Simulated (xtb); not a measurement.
C2H11ClO2Si3, SMILES C[Si](C)(O[SiH3])O[SiH2]Cl. All values are semi-empirical tight-binding results from xtb (GFN2-xTB unless named), good for trends rather than for accurate numbers. Geometry optimised at GFN2-xTB. The structure was generated by enumeration, and PubChem lists no compound with its InChIKey, so it may never have been made. One conformer was computed; it need not be the lowest.

```yaml
orbital_gap: 5.55 eV
dipole_moment: 1.95 D
zero_point_energy: 78.5 kcal/mol
G − E(el) at 298.15 K (modified RRHO): 51.7 kcal/mol
static polarisability (D4 model): 132.5 bohr³
solvation energy, GFN2-xTB/ALPB(water): 0.7 kcal/mol
solvation energy, GFN2-xTB/ALPB(dmf): -6.3 kcal/mol
```
